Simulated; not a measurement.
Species: Cd II. Configuration: [Kr] 4d10 5s0.75 5p0.25 (fractional occupations, a model configuration).

All-electron calculation, Dirac Kohn-Sham, HCTH/407, spin-unpolarised, spherical densities, finite nucleus; open shells fill j = l - 1/2 first; Fermi nuclear charge, rms radius 4.6087 fm. Program: a radial shooting solver on a logarithmic mesh with Libxc functionals.

Energy parts (eV):
part                       energy
total                 -152359.857
kinetic                159738.982
electron-nucleus      -369206.129
Hartree                 61414.378
exchange-correlation    -4307.090

Orbitals (lengths in bohr, moments of r in powers of bohr; <r^-3> diverges for s and p1/2; r(90%) holds 90 % of the orbital's charge):
| orbital | occ. | eigenvalue (eV) | <r^-3> | <r^2> | <r^4> | r(90%) |
|---|---|---|---|---|---|---|
| 1s1/2 | 2 | -26509.07 | - | 0.001251 | 4.072e-06 | 0.0546 |
| 2s1/2 | 2 | -3948.118 | - | 0.02038 | 0.0007161 | 0.203 |
| 2p1/2 | 2 | -3678.444 | - | 0.01519 | 0.0004642 | 0.182 |
| 2p3/2 | 4 | -3485.974 | 3752 | 0.01651 | 0.0005385 | 0.189 |
| 3s1/2 | 2 | -744.5712 | - | 0.1466 | 0.03291 | 0.527 |
| 3p1/2 | 2 | -636.1752 | - | 0.1416 | 0.03230 | 0.526 |
| 3p3/2 | 4 | -601.7069 | 683.8 | 0.1505 | 0.03633 | 0.541 |
| 3d3/2 | 4 | -409.5482 | 106.1 | 0.1311 | 0.03210 | 0.525 |
| 3d5/2 | 6 | -402.5200 | 99.62 | 0.1338 | 0.03332 | 0.530 |
| 4s1/2 | 2 | -115.7493 | - | 0.8750 | 1.150 | 1.28 |
| 4p1/2 | 2 | -80.9224 | - | 1.007 | 1.594 | 1.38 |
| 4p3/2 | 4 | -75.0904 | 115.6 | 1.074 | 1.819 | 1.43 |
| 4d3/2 | 4 | -21.8534 | 11.18 | 1.874 | 6.978 | 1.97 |
| 4d5/2 | 6 | -21.1349 | 10.35 | 1.931 | 7.445 | 2.00 |
| 5s1/2 | 0.75 | -13.2275 | - | 8.180 | 107.9 | 4.01 |
| 5p1/2 | 0.25 | -7.8954 | - | 13.75 | 306.1 | 5.23 |
| 5p3/2 | 0 | -7.5870 | 6.066 | 14.66 | 344.4 | 5.38 |

The highest occupied level is 5p1/2 at -7.895 eV. The electron density at the nucleus is 1.592e+05 e/bohr^3.

The run behind this took 0.21 s (wall time) on one thread (processor not recorded).
